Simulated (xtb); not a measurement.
CH6O2Si3, SMILES O=C1O[SiH2][Si@H]1[SiH3]. All values are semi-empirical tight-binding results from xtb (GFN2-xTB unless named), good for trends rather than for accurate numbers. Coordinates come from a GFN2-xTB optimisation. The structure was generated by enumeration; whether it is a known compound was not checked.

**Question.** Estimate the properties. (Estimate from the structure and the level; the computed values follow.)

**Answer.** 
- orbital gap = 3.03 eV
- dipole moment = 4.94 D
- zero-point energy = 38.1 kcal/mol
- G − E(el) at 298.15 K (modified RRHO) = 16.0 kcal/mol
- static polarisability (D4 model) = 99.3 bohr³
- solvation energy, GFN2-xTB/ALPB(water) = -5.0 kcal/mol
- solvation energy, GFN2-xTB/ALPB(benzene) = -6.4 kcal/mol
